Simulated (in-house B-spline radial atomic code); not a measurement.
The outermost shell (largest non-relativistic mean radius) with and without relativity; Dirac values are averaged over j. Computed with a B-spline radial code for spherical atoms: non-relativistic Hartree-Fock and Dirac-Hartree-Fock, averages of the configuration (point nuclei without relativity, finite nuclei with it).

For ions that NIST doesn't list, the configuration is carried over from the isoelectronic series.

| ion | configuration | outermost shell | radius non-relativistic (bohr) | radius Dirac (bohr) | radius change (%) | level non-relativistic (eV) | level Dirac (eV) | spin-orbit splitting (eV) |
| --- | --- | --- | --- | --- | --- | --- | --- | --- |
| Ni+ | [Ar] 3d9 | 3d | 1.0329 | 1.0384 | 0.53507 | -20.933 | -20.752 | 0.28089 |
| Pd+ | [Kr] 4d9 | 4d | 1.426 | 1.4398 | 0.9641 | -21.012 | -20.625 | 0.54706 |
| Pt+ | [Xe] 4f14 5d9 | 5d | 1.5914 | 1.6224 | 1.9511 | -20.405 | -19.522 | 1.5028 |
| Ds+ | [Rn] 5f14 6d7 7s2 | 7s | 3.264 | 2.499 | -23.438 | -13.720 | -19.799 | - |

Cost: 8 timed runs behind this took 0.05 to 2.1 s of wall time each (median 0.83 s), on one thread (processor not recorded).
